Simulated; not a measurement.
Reactions of H$_{7}$NSi$_{2}$Zn (`[SiH3][N]([SiH3])[ZnH]`).

Calculated with an electronic-structure code (gas phase, PBE0-D4/def2-TZVP geometries, no zero-point term in ΔE). CCSD(T)/CBS adds triple-zeta CCSD(T) − MP2 to the extrapolated MP2 energy (def2 sets, frozen cores). This one scheme is used for every species, atoms too. For atomizations the MP2-based limit and the directly extrapolated one differ by several kJ/mol either way, and by 10 to 25 for some Ge, Se and Sn compounds, so smaller differences from it don't rank the levels. DFT in def2-TZVPP. B3LYP here is the variant with VWN-RPA as its local correlation; programs differ in this. Open shells (•) are unrestricted, without spin–orbit coupling. Spin–orbit coupling would lower the free atoms: a little for Si. Elements past krypton have def2 core potentials. For I, In outer-core shells are correlated without core-valence functions, so the limit isn't a true one: a few kJ/mol of doubt a bond, and 10 to 20 or more in all where bonds break to atoms. Scalar relativity is left out up to krypton. Each species was taken in one conformer, which may not be the lowest.

```csv
reaction,B2PLYP (eV),CCSD/CBS(def2) (eV),PBE0-D4 (eV),B3LYP-D4 (eV)
`[SiH3][N]([SiH3])[ZnH]` + `OCSP` → `[OH][Zn][N]([SiH3])[SiH3]` + `CSP`,-1.17,-1.24,-1.03,-1.06
`[SiH3][N]([SiH3])[ZnH]` + `CC(N)=S` → `C[C](=S)[ZnH]` + `NN([SiH3])[SiH3]`,2.67,2.67,2.67,2.64
`[SiH3][N]([SiH3])[ZnH]` + `ClC1(I)CO1` → `[SiH3][N]([SiH3])[Zn][Cl]` + `IC1CO1`,-1.99,-2.12,-1.93,-1.91
`[SiH3][N]([SiH3])[ZnH]` + `O=CCB(F)F` → `O=C[CH2][ZnH]` + `FB(F)N([SiH3])[SiH3]`,-0.52,-0.48,-0.54,-0.55
`[SiH3][N]([SiH3])[ZnH]` + `BC` → `[CH3][ZnH]` + `BN([SiH3])[SiH3]`,-0.60,-0.55,-0.60,-0.61
`[SiH3][N]([SiH3])[ZnH]` + dimethylamine → `C[N](C)[ZnH]` + `[SiH3]N[SiH3]`,0.38,0.43,0.41,0.37
`[SiH3][N]([SiH3])[ZnH]` + CH₃OH → `C[O][ZnH]` + `[SiH3]N[SiH3]`,0.04,0.10,0.12,0.05
`[SiH3][N]([SiH3])[ZnH]` + `[OH][InH2]` → `[OH][InH][ZnH]` + `[SiH3]N[SiH3]`,-0.26,-0.26,-0.28,-0.28
`[SiH3][N]([SiH3])[ZnH]` + `CN(C)C=O` → `C[N]([ZnH])C=O` + `CN([SiH3])[SiH3]`,0.45,0.45,0.47,0.43
`[SiH3][N]([SiH3])[ZnH]` → 7 H• + N• + 2 Si• + Zn (atom),31.84,32.05,31.81,32.24
```

Question: Give the CCSD(T)/CBS values in the same order. (An estimate is asked.)

Answer: Computed: -1.22, 2.65, -2.04, -0.48, -0.57, 0.43, 0.12, -0.21, 0.46, 32.40 eV.

Largest T1 diagnostic: 0.019, for `C[C](=S)[ZnH]`.

Wall-clock times of runs on species here (5 to 13 atoms): PBE0-D4/def2-TZVPP single point (26 runs), 0.96 to 7 s each on 2 to 4 threads; B3LYP-D4/def2-TZVPP single point (26 runs), 1.2 to 11 s each on 2 to 4 threads; PBE0-D4/def2-TZVP relaxation (26 runs), 3.7 s to 1.9 min each on 2 to 4 threads; CCSD(T)/def2-TZVPP single point (16 runs), 6.5 s to 6.3 min each on 2 to 4 threads, plus one NVIDIA H100 GPU for one of the runs; PBE0-D4/def2-TZVP vibrational analysis (24 runs), 20 s to 4.5 min each on 2 to 4 threads. They ran on various AMD EPYC, Arm Neoverse and Intel Xeon processors (where recorded). Some hosts and some GPUs were shared, so the times are rough. The program was a development build.
